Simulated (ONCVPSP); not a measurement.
## How hard is this actinium ONCV potential?

ONCVPSP 4.0.1 input, shortened (lines: element, Z, core and valence counts, functional; n l f; lmax; l rc ep ncon nbas qcut; lloc lpopt rc5 dvloc0; l nproj debl; icmod fcfact rcfact), BLYP, scalar-relativistic:

```
  Ac 89.00   13    5  -106131      upf
    1    0    2.00
    2    0    2.00
    2    1    6.00
    3    0    2.00
    3    1    6.00
    3    2   10.00
    4    0    2.00
    4    1    6.00
    4    2   10.00
    4    3   14.00
    5    0    2.00
    5    1    6.00
    5    2   10.00
    6    0    2.00
    6    1    6.00
    6    2    1.00
    7    0    1.00
    7    1    1.00
    3
    0    2.60    0.00    4    8    3.90
    1    2.95    0.00    4    8    3.80
    2    4.00    0.00    4    8    3.40
    3    3.70    0.02    4    7    3.40
    4    5    2.10    4.00
    0    2    0.80
    1    2    0.60
    2    2    1.90
    3    3    3.70
    3    3.75    1.55
```

In the f channel the program set the typed energies aside and used -0.035, 3.665, 7.365 Ha.

For each optimised wave give the share of its norm inside rc, the residual kinetic energy above qcut (Ha) and the cutoffs (Ha) for errors of 10, 1, 0.1 and 0.01 mHa per electron.

```csv
wave,norm inside rc,residual KE,10 mHa,1 mHa,0.1 mHa,0.01 mHa
6s,0.960,9.1e-05,3.7,6.0,7.8,24.8
7s,0.093,1.3e-04,2.0,6.0,7.9,27.4
6p,0.919,8.7e-06,3.0,3.9,4.8,7.1
7p,0.042,9.2e-06,2.1,3.2,4.1,7.2
6d,0.723,1.3e-06,2.6,3.6,4.6,5.3
d projector 2,0.256,3.8e-04,3.9,5.0,9.5,17.1
f projector 1,0.907,8.2e-03,5.7,13.1,16.8,27.6
f projector 2,0.202,5.1e-03,5.7,15.2,19.5,26.4
f projector 3,0.132,1.6e+00,10.0,14.8,25.2,30.7
```

The occupied waves need 6.0 Ha and 7.9 Ha for 1 and 0.1 mHa. The cutoffs count occupied waves only; projector 2 of the f channel, the hardest unoccupied one, needs 15 Ha at the loose tolerance.

Timing: the ONCVPSP run behind this took 9.1 s on one thread (processor not recorded).
